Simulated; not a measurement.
PBE against PBE0 for C2H7AlO (SMILES CC[O][AlH2]), multiplicity 1. Each level is taken at its own relaxed geometries (where no basis is named, def2-TZVP; correlated levels with the program's default frozen cores; DFT functionals carry a dispersion term only where D3 is named).

The structure compared is the lowest at PBE0 among those that both levels reach and that pass the checks made (modes over 15 cm⁻¹, clear bonding, no singlet with degenerate open orbitals and, where defined, T1 under 0.022 for singlets or 0.03 for open shells and <S²> within 0.1 of the pure value). Its geometry at PBE:

```xyz
11

C     -1.3012     1.0166    -0.1074
C     -0.5894    -0.1883     0.4891
O      0.3024    -0.7682    -0.4529
Al     1.9941    -0.9920    -0.4407
H     -1.8359     0.7322    -1.0246
H     -2.0303     1.4262     0.6082
H     -0.5837     1.8114    -0.3598
H     -1.3314    -0.9549     0.7755
H     -0.0547     0.1075     1.4127
H      2.8273    -0.4984     0.8277
H      2.6029    -1.6921    -1.7278
```
Charge 0, spin multiplicity 1.

```tsv
quantity	PBE	PBE0	MP2
lost C–H; formed Al–H (bonds: 3 Al–H, 1 Al–O, 1 C–C, 4 C–H, 1 C–O) (Cs) above CC[O][AlH2] (C1) (kcal/mol)	27.8	[?]	32.3
Cs saddle (mode on H/O atoms) above the C1 minimum (kcal/mol)	2.2	[?]	2.2
mean Al–H bond (Å)	1.591	[?]	1.574
mean C–C bond (Å)	1.521	[?]	1.515
mean C–H bond (Å)	1.102	[?]	1.093
mean O–Al bond (Å)	1.706	[?]	1.698
mean O–C bond (Å)	1.421	[?]	1.416
highest mode (cm⁻¹)	3050	[?]	3172
harmonic zero-point energy (kcal/mol)	50.92	52.57	53.32
```

**Question.** Estimate the withheld PBE0 values from the levels shown.

**Answer.** 
- lost C–H; formed Al–H (bonds: 3 Al–H, 1 Al–O, 1 C–C, 4 C–H, 1 C–O) (Cs) above CC[O][AlH2] (C1) (kcal/mol), PBE0: 29.8
- Cs saddle (mode on H/O atoms) above the C1 minimum (kcal/mol), PBE0: 1.8
- mean Al–H bond (Å), PBE0: 1.582
- mean C–C bond (Å), PBE0: 1.512
- mean C–H bond (Å), PBE0: 1.095
- mean O–Al bond (Å), PBE0: 1.687
- mean O–C bond (Å), PBE0: 1.403
- highest mode (cm⁻¹), PBE0: 3133

PBE − PBE0: lost C–H; formed Al–H (bonds: 3 Al–H, 1 Al–O, 1 C–C, 4 C–H, 1 C–O) (Cs) above CC[O][AlH2] (C1) (kcal/mol) -2.0; Cs saddle (mode on H/O atoms) above the C1 minimum (kcal/mol) +0.4; mean Al–H bond (Å) +0.010; mean C–C bond (Å) +0.009; mean C–H bond (Å) +0.007; mean O–Al bond (Å) +0.020; mean O–C bond (Å) +0.018; highest mode (cm⁻¹) -84; harmonic zero-point energy (kcal/mol) -1.65.

Energy differences are electronic, without zero-point terms. The ab initio and DFT runs are restricted. MP2 started from a stationary point reached with PBE0-D3(BJ)/def2-TZVP. Only some starts were tried; other isomers or loose complexes may lie lower. Modes are matched by rank, not by symmetry. 

PBE0 is itself an approximate functional, so these are differences between two approximations. Differences are taken before rounding.
Bonds are judged by distance (1.2 times the sum of covalent radii, 1.32 for bridging hydrogen, 1.5 where pieces are held stiffly; atoms across a flat four-ring of two O, N, S or halogen bridges, and doubly bridged s-block atoms, are not joined).
